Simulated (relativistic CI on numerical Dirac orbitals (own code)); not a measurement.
## Radial parameters of Fl XCVI

Calculated at this level of theory: Dirac-Coulomb-Breit CI, orbitals from a KLI potential per configuration, model QED (radiative potential, 1s self-energy scaled to tabulated hydrogen-like ionisation energies up to Z = 110 and extrapolated), unscaled Slater integrals (own radial code, finite nucleus).

Slater integrals F^k, G^k are unscaled and averaged over j, outside the closed core [Ne]; ζ comes from projecting the Hamiltonian with its Breit term on Σ l·s of the shell.

- 3s²3p⁶3d: ζ(3d) = 1.8286e+06 cm⁻¹; <r>(3d) = 0.09794, <r^2>(3d) = 0.0111 (bohr units).
- 3s²3p⁵3d²: ζ(3p) = 1.7353e+07, F^2(3d,3d) = 1.0413e+06, F^4(3d,3d) = 672730, F^2(3p,3d) = 911780, G^1(3p,3d) = 970130, G^3(3p,3d) = 642920, ζ(3d) = 1.8217e+06 cm⁻¹; <r>(3p) = 0.105, <r^2>(3p) = 0.01303, <r>(3d) = 0.09798, <r^2>(3d) = 0.01111 (bohr units).
- 3s3p⁶3d²: F^2(3d,3d) = 1.0413e+06, F^4(3d,3d) = 672730, G^2(3s,3d) = 841320, ζ(3d) = 1.8285e+06 cm⁻¹; <r>(3s) = 0.09915, <r^2>(3s) = 0.01142, <r>(3d) = 0.09797, <r^2>(3d) = 0.01111 (bohr units).

Task: Give the Racah parameters of the d shell in 3s²3p⁵3d².

Result: B = F²/49 − 5F⁴/441 = 13623 cm⁻¹ and C = 35F⁴/441 = 53392 cm⁻¹.

Averages of the first 10 configurations, taken without configuration mixing, which lowers the lowest level and can move excited configurations by several eV; other configurations of the list can lie among them:

| Configuration | Parity | States | Average energy above the lowest level (eV) |
| --- | --- | --- | --- |
| 3s²3p⁶3d | even | 10 | 342.1 |
| 3s²3p⁵3d² | odd | 270 | 2235.7 |
| 3s3p⁶3d² | even | 90 | 4816.9 |
| 3s²3p⁶4s | even | 2 | 5365.1 |
| 3s²3p⁶4p | odd | 6 | 6368.7 |
| 3s²3p⁶4d | even | 10 | 7135.1 |
| 3s²3p⁵3d4s | odd | 120 | 7244.0 |
| 3s²3p⁶4f | odd | 14 | 7449.7 |
| 3s²3p⁵3d4p | even | 360 | 8248.2 |
| 3p⁶3d³ | even | 120 | 9313.1 |

Cost: the calculation behind this took 0.98 s (wall time) on one thread of AMD EPYC 7R43 (Zen 3). The host was shared with other jobs, which can slow a run.
